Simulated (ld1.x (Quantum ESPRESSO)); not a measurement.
## Scattering properties, ultrasoft potential for Po

ld1.x (Quantum ESPRESSO) 7.5 input, shortened:

```
&input
   title='Po', zed=84., rel=1, dft='PBE', iswitch=3,
   config='[Xe] 4f14 5d10 6s1.75 6p4.25 6d-2'
 /
 &inputp
   pseudotype=3, tm=.true., lloc=-1, rcloc=1.40,
   nlcc=.false.
 /
6
6S  1  0   1.75   0.00  1.55  1.80  0.0
6S  1  0   0.00   3.60  1.55  1.80  0.0
6P  2  1   4.25   0.00  1.60  2.15  0.0
6P  2  1   0.00   0.05  1.60  2.15  0.0
6D  3  2  -2.00   0.40  2.10  2.30  0.0
6D  3  2  -2.00   3.00  2.10  2.30  0.0
 &test
   configts(1)='6s1.75 6p4.25'
 /
```

The phase is arctan(r·u′/u) with u = r·R(r), unwrapped; energies in Ry, scanned from -3 to 5 Ry. A pole is an energy at which the radial function vanishes at the test radius. The pseudo phase is shifted by a multiple of π to meet the all-electron one at the reference energy, and phase errors are pseudo minus all-electron; the curves can meet again beyond the range given. Levels narrower than the energy grid can be missing from the lists of poles. Where the grid stepped over a known ghost or core level, its pole and its step of π were put in at the level’s energy.

```tsv
channel	radius (bohr)	reference energy (Ry)	poles, all-electron	poles, pseudo	unbroken range about the reference energy with phases within 0.05 rad	phase error 1 Ry above the reference energy (rad)
s	2.49	-1.26	0.01	0.01	the whole range	-0.000
p	2.49	-0.43	1.96	-2.39, 1.94	-2.4 to 4.7	-0.000
d	2.49	0.40	-2.36, 5.00	-1.38, 4.95	above -1.1	+0.015
```

Note: ghost states, extra bound levels that the all-electron valence spectrum of the same l lacks: s at -185.0 eV, p at -32.5 eV, d at -15.3 eV. A true bound ghost makes a file unfit for plane-wave use.

Phases in the s channel:

| E (Ry) | all-electron | pseudo |
| --- | --- | --- |
| -3.00 | 1.192 | 1.191 |
| -2.76 | 1.141 | 1.140 |
| -2.52 | 1.066 | 1.065 |
| -2.28 | 0.947 | 0.946 |
| -2.04 | 0.732 | 0.731 |
| -1.80 | 0.304 | 0.303 |
| -1.56 | -0.389 | -0.390 |
| -1.32 | -0.931 | -0.931 |
| -1.08 | -1.207 | -1.207 |
| -0.84 | -1.355 | -1.355 |
| -0.60 | -1.445 | -1.445 |
| -0.36 | -1.506 | -1.506 |
| -0.12 | -1.551 | -1.551 |
| 0.12 | -1.586 | -1.587 |
| 0.36 | -1.616 | -1.617 |
| 0.60 | -1.642 | -1.643 |
| 0.84 | -1.666 | -1.667 |
| 1.08 | -1.689 | -1.690 |
| 1.32 | -1.712 | -1.713 |
| 1.56 | -1.735 | -1.736 |
| 1.80 | -1.760 | -1.762 |
| 2.04 | -1.788 | -1.789 |
| 2.28 | -1.819 | -1.821 |
| 2.52 | -1.856 | -1.858 |
| 2.76 | -1.901 | -1.903 |
| 3.00 | -1.959 | -1.961 |
| 3.24 | -2.036 | -2.038 |
| 3.48 | -2.144 | -2.146 |
| 3.72 | -2.305 | -2.305 |
| 3.96 | -2.557 | -2.552 |
| 4.20 | -2.936 | -2.921 |
| 4.44 | -3.393 | -3.370 |
| 4.68 | -3.779 | -3.755 |
| 4.92 | -4.036 | -4.016 |

The phases are scanned on a grid, which can step over a narrow ghost, so a range of agreement may be shorter than given.

Run time: the run behind this took 1.9 s (wall time) on one thread (processor not recorded).
